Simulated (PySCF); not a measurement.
Isomers of C6H4INO2. The calculation used PBE0-D3(BJ)/def2-SVP geometry optimisation, gas phase, def2 core potentials past Kr in PySCF. Energies are electronic, without zero-point or thermal terms, for one conformer each. No frequencies were run at this level. Point groups hold within 0.08 Å.

Question: Rank from lowest to highest electronic energy at this level (kcal/mol).
A. `O=[N+]([O-])c1ccc(I)cc1`
B. `O=[N+]([O-])c1cccc(I)c1`
C. `c1cc(I)c([N+](=O)[O-])cc1`

Answer: A (0.0), B (0.5), C (6.5).

Neighbours under 2.5 kcal/mol apart (O=[N+]([O-])c1ccc(I)cc1 and O=[N+]([O-])c1cccc(I)c1) can change places with a better method, another conformer or zero-point energy.

```csv
SMILES,E (Eh),E rel (kcal/mol),dipole (D),point group,"A, B, C (MHz)"
O=[N+]([O-])c1ccc(I)cc1,-733.07281,0.0,3.31,C2v,"3987, 289.5, 269.9"
O=[N+]([O-])c1cccc(I)c1,-733.07198,0.5,3.81,near Cs,"2044, 368.1, 311.9"
O=[N+]([O-])c1ccccc1I,-733.06249,6.5,4.38,C1,"1265, 657.9, 441.5"
```

Q: As an exercise, what shares would exp(−E/RT) give at 2000 K from these electronic energies alone (no entropy, no degeneracies)?

A: RT = 3.974 kcal/mol: O=[N+]([O-])c1ccc(I)cc1 48.2 %, O=[N+]([O-])c1cccc(I)c1 42.3 %, O=[N+]([O-])c1ccccc1I 9.5 %.

Cost: 3 timed runs behind this (PBE0-D3(BJ)/def2-SVP geometry optimisation; inputs of 14 atoms) took 1.9 to 2.6 min of wall time each, on one thread of various Arm Neoverse and Intel Xeon processors. The hosts were shared with other jobs.
